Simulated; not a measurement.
Gas-phase electronic energies from the program, PBE0-D4/def2-TZVP geometries. CCSD(T)/CBS is the MP2 limit (def2-TZVPP, def2-QZVPP) plus CCSD(T) − MP2 in def2-TZVPP, frozen cores. DFT in def2-TZVPP. B3LYP here is the variant with VWN-RPA as its local correlation; programs differ in this. For Se outer-core shells are correlated without core-valence functions, which leaves a few kJ/mol of doubt a bond. Scalar relativity is left out up to krypton. One conformer a species, not always the lowest.

Consider the substitution at a C–B bond: `C=CB(C)Cl` + `N=C[SeH]` → `C=C[Se]C=N` + `CBCl`.

```json
{"level": "PBE-D4", "ΔE (kcal/mol)": "12.0", "difference from CCSD(T)/CBS": "-1.4"}
{"level": "B3LYP-D4", "ΔE (kcal/mol)": "13.1", "difference from CCSD(T)/CBS": "-0.3"}
{"level": "ωB97X-V", "ΔE (kcal/mol)": "13.5", "difference from CCSD(T)/CBS": "0.1"}
{"level": "ωB97M-V", "ΔE (kcal/mol)": "14.0", "difference from CCSD(T)/CBS": "0.6"}
{"level": "B2PLYP", "ΔE (kcal/mol)": "12.8", "difference from CCSD(T)/CBS": "-0.6"}
{"level": "r2SCAN", "ΔE (kcal/mol)": "12.7", "difference from CCSD(T)/CBS": "-0.7"}
{"level": "PBE0", "ΔE (kcal/mol)": "13.0", "difference from CCSD(T)/CBS": "-0.4"}
{"level": "HF/def2-TZVPP", "ΔE (kcal/mol)": "15.2", "difference from CCSD(T)/CBS": "1.8"}
{"level": "MP2/def2-QZVPP", "ΔE (kcal/mol)": "12.5", "difference from CCSD(T)/CBS": "-0.9"}
{"level": "MP2/CBS(def2)", "ΔE (kcal/mol)": "12.7", "difference from CCSD(T)/CBS": "-0.7"}
{"level": "CCSD(T)/CBS", "ΔE (kcal/mol)": "13.4", "difference from CCSD(T)/CBS": "0"}
```

Largest T1 diagnostic among the species: 0.012.

From PBE to PBE0 (25 % exact exchange), in def2-TZVPP and without D4, ΔE moves by +1.2 kcal/mol. In def2-TZVPP, CCSD(T) changes the Hartree–Fock value by −2.1 kcal/mol (the triples alone add −0.4 kcal/mol) and MP2 changes it by −2.8 kcal/mol.

CCSD(T)/CBS has its own doubt, a few kJ/mol and more with outer-core shells, so smaller differences from it don't rank the levels.

Wall times of runs on species here (6 to 11 atoms): PBE-D4/def2-TZVPP single point (4 runs), 1.4 to 2.1 s each; B3LYP-D4/def2-TZVPP single point (4 runs), 1.9 to 3.9 s each; wB97X-V/def2-TZVPP single point (4 runs), 4.2 to 6.5 s each; wB97M-V/def2-TZVPP single point (4 runs), 6.5 to 9.5 s each; PBE0-D4/def2-TZVP relaxation (4 runs), 9 to 82 s each; CCSD(T)/def2-TZVPP single point (4 runs), 13 s to 2.6 min each. They ran on 2 to 4 threads of Arm Neoverse V2 (where recorded). Some hosts were shared, so the times are rough. The program was a development build.
